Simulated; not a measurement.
Reactions of `NC#[C][AlH][NH2]`.

Computed with an electronic-structure code on PBE0-D4/def2-TZVP structures; ΔE is electronic, products minus reactants. CCSD(T)/CBS adds triple-zeta CCSD(T) − MP2 to the extrapolated MP2 energy (def2 sets, frozen cores). This one scheme is used for every species, atoms too. Functionals use def2-TZVPP. No spin–orbit coupling; open shells (•) take unrestricted orbitals. Spin–orbit coupling would lower the free atoms: a little for Al, C. Elements past krypton have def2 core potentials. For Br, Se, Te outer-core shells are correlated without core-valence functions, so the limit isn't a true one: a few kJ/mol of doubt a bond, and 10 to 20 or more in all where bonds break to atoms. Scalar relativity is left out up to krypton. One conformer a species, not always the lowest.

```tsv
reaction	ωB97M-V (eV)
`NC#[C][AlH][NH2]` + `[SiH3]N[SiH3]` → `[NH2][AlH][N]([SiH3])[SiH3]` + `C#CN`	-0.28
`NC#[C][AlH][NH2]` → Al• + 2 C• + 5 H• + 2 N•	39.27
`NC#[C][AlH][NH2]` + NH₃ → `[NH2][AlH][NH2]` + `C#CN`	-0.11
`NC#[C][AlH][NH2]` + H₂Te → `NC#C[TeH]` + `[NH2][AlH2]`	1.00
`NC#[C][AlH][NH2]` + H₂Se → `[NH2][AlH][SeH]` + `C#CN`	-0.46
`NC#[C][AlH][NH2]` + H₂O → `[NH2][AlH][OH]` + `C#CN`	-0.63
`NC#[C][AlH][NH2]` + HBr → `[NH2][AlH][Br]` + `C#CN`	-0.96
`NC#[C][AlH][NH2]` + CH₃NH₂ → `C[NH][AlH][NH2]` + `C#CN`	-0.09
`NC#[C][AlH][NH2]` + H₂ → `C#[C][AlH][NH2]` + NH₃	-0.65
`NC#[C][AlH][NH2]` + H₂ → `C#CN` + `[NH2][AlH2]`	0.58
```

Q: Give the CCSD(T)/CBS values in the same order. (Estimate.)

A: Computed: -0.30, 39.03, -0.10, 0.97, -0.49, -0.60, -0.97, -0.09, -0.75, 0.61 eV.

Largest T1 diagnostic: 0.018, for Al•.

Wall times of runs on species here (2 to 14 atoms): PBE0-D4/def2-TZVPP single point (19 runs), 0.05 to 6 s each; PBE0-D4/def2-TZVP vibrational analysis (18 runs), 0.15 s to 3.8 min each. They ran on 2 to 4 threads of various AMD EPYC, Arm Neoverse and Intel Xeon processors (where recorded). Some hosts were shared, so the times are rough. The program was a development build.
